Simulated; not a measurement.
Es LXXXIV, configuration [Ne] 3s2 3p4. All-electron calculation, Dirac Kohn-Sham, exchange-only PBE, spin-unpolarised, spherical densities, finite nucleus; open shells fill j = l - 1/2 first; Fermi nuclear charge, rms radius 5.85 fm (estimated from 0.836 A^(1/3) + 0.57 fm). Program: a radial shooting solver on a logarithmic mesh with Libxc functionals.

Spin-orbit splittings of the eigenvalues, e(l+1/2) - e(l-1/2), with zeta = 2 splitting/(2l+1) and mean radii in bohr:

| shell | occ. | splitting (eV) | zeta (eV) | <r> j=l-1/2 | <r> j=l+1/2 |
|---|---|---|---|---|---|
| 2p | 6 | 5652 | 3768 | 0.03989 | 0.05081 |
| 3p | 4 | 1533 | 1022 | 0.1150 | 0.1316 |

Run time: the run behind this took 0.05 s (wall time) on one thread (processor not recorded).
